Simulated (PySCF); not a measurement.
Isomers of C2H12N2Si3.

All values: PBE0/pcSseg-1 (PySCF) at GFN2-xTB geometries, gas phase, one conformer each.

Question: Rank by the lowest IAO charge on any atom, lowest value first.
A. `[CH2:1]=[N:2][SiH2:3][N:4]([SiH3:5])[SiH2:6][CH3:7]` with C1–N2–Si3–N4 111°, N2–Si3–N4–Si5 -78°, Si3–N4–Si6–C7 -76°
B. `[CH2:1]=[N:2][Si@@H:3]([NH2:4])[CH2:5][SiH2:6][SiH3:7]` with C1–N2–Si3–N4 120°, N2–Si3–N4–H 154° and 17°, N2–Si3–C5–Si6 73°, Si3–C5–Si6–Si7 -70°
C. `[CH2:1]=[N:2][SiH2:3][NH:4][SiH2:5][CH2:6][SiH3:7]` with C1–N2–Si3–N4 132°, N2–Si3–N4–Si5 172°, Si3–N4–Si5–C6 -58°, N4–Si5–C6–Si7 -55°
D. `[CH3:1][N:2]1[SiH2:3][NH:4][C@H:5]([SiH3:6])[SiH2:7]1` with C1–N2–Si3–N4 176°, N2–Si3–N4–C5 17°, Si3–N4–C5–Si6 105°, N4–C5–Si7–N2 13°

Answer: A (-1.024 e), C (-0.951 e), B (-0.853 e), D (-0.781 e).

All values together:

```
                        SMILES  μ (D)  HOMO (eV)  LUMO (eV)  lowest IAO charge (e)  highest IAO charge (e)  lowest Hirshfeld charge (e)  highest Hirshfeld charge (e)
    C=N[Si@@H](N)C[SiH2][SiH3]   0.69      -7.01      -0.89             -0.853 (N)             +1.146 (Si)                   -0.328 (N)                   +0.410 (Si)
       C=N[SiH2]N[SiH2]C[SiH3]   1.42      -7.06      -0.86             -0.951 (N)             +1.012 (Si)                   -0.332 (N)                   +0.392 (Si)
CN1[SiH2]N[C@H]([SiH3])[SiH2]1   0.21      -6.39       0.33             -0.781 (N)             +1.020 (Si)                   -0.263 (N)                   +0.393 (Si)
     C=N[SiH2]N([SiH3])[SiH2]C   1.57      -7.05      -0.97             -1.024 (N)             +0.980 (Si)                   -0.343 (N)                   +0.389 (Si)
```

Conformers: `[CH2:1]=[N:2][Si@@H:3]([NH2:4])[CH2:5][SiH2:6][SiH3:7]` with C1–N2–Si3–N4 120°, N2–Si3–N4–H 154° and 17°, N2–Si3–C5–Si6 73°, Si3–C5–Si6–Si7 -70°; `[CH2:1]=[N:2][SiH2:3][NH:4][SiH2:5][CH2:6][SiH3:7]` with C1–N2–Si3–N4 132°, N2–Si3–N4–Si5 172°, Si3–N4–Si5–C6 -58°, N4–Si5–C6–Si7 -55°; `[CH3:1][N:2]1[SiH2:3][NH:4][C@H:5]([SiH3:6])[SiH2:7]1` with C1–N2–Si3–N4 176°, N2–Si3–N4–C5 17°, Si3–N4–C5–Si6 105°, N4–C5–Si7–N2 13°; `[CH2:1]=[N:2][SiH2:3][N:4]([SiH3:5])[SiH2:6][CH3:7]` with C1–N2–Si3–N4 111°, N2–Si3–N4–Si5 -78°, Si3–N4–Si6–C7 -76°.

Cost: 4 timed runs behind this (PBE0/pcSseg-1 NMR shielding; inputs of 19 atoms) took 37 to 93 s of wall time each, on one thread of Arm Neoverse V1 or Intel Xeon at 2.5 GHz. The hosts were shared, so the times are rough.
